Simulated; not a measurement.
At16+, 69 electrons, occupied as [Xe] 4f14 5d1.

All-electron calculation, scalar-relativistic Kohn-Sham, PBEsol, spin-polarised, spherical densities, point nucleus; open shells are filled with parallel spins first (spin-orbit coupling, left out, can overturn this in heavy ions). Program: a radial shooting solver on a logarithmic mesh with Libxc functionals.

Energy parts (eV):
total: -619837.71
kinetic: 708910.96
electron-nucleus: -1531300.98
Hartree: 213245.95
exchange-correlation: -10693.65

Orbitals (lengths in bohr, moments of r in powers of bohr; <r^-3> diverges for s and p1/2):
orbital,occ.,eigenvalue (eV),<r^2>,<r^-3>
1s up,1,-96244.43,0.0003249,-
1s down,1,-96244.42,0.0003249,-
2s up,1,-17719.68,0.004907,-
2s down,1,-17719.48,0.004906,-
2p up,3,-15116.85,0.004237,34180
2p down,3,-15116.68,0.004237,34180
3s up,1,-4568.122,0.03148,-
3s down,1,-4568.029,0.03148,-
3p up,3,-3829.885,0.03292,8048
3p down,3,-3829.785,0.03292,8048
3d up,5,-3113.400,0.02728,953.9
3d down,5,-3113.247,0.02728,953.9
4s up,1,-1319.011,0.1482,-
4s down,1,-1318.820,0.1482,-
4p up,3,-1076.645,0.1703,2034
4p down,3,-1076.457,0.1702,2034
4d up,5,-807.4911,0.1880,216.2
4d down,5,-807.2654,0.1879,216.2
4f up,7,-512.7549,0.1987,46.16
4f down,7,-512.4841,0.1983,46.20
5s up,1,-488.2039,0.6328,-
5s down,1,-486.9666,0.6314,-
5p up,3,-411.5035,0.7662,496.3
5p down,3,-410.0606,0.7649,498.5
5d up,1,-321.3228,0.9779,47.94
5d down,0,-319.7540,0.9778,48.07
5f up,0,-229.5379,1.399,8.669
5f down,0,-228.0374,1.404,8.636
6s up,0,-250.6011,2.063,-
6s down,0,-249.5177,2.068,-
6p up,0,-219.9185,2.474,184.5
6p down,0,-218.9595,2.478,183.7

The highest occupied level is 5d up at -321.32 eV. The density falls to 0.001 e/bohr^3 at r = 1.92 bohr.

Timing: the calculation behind this took 0.3 s (wall time) on one thread (processor not recorded).
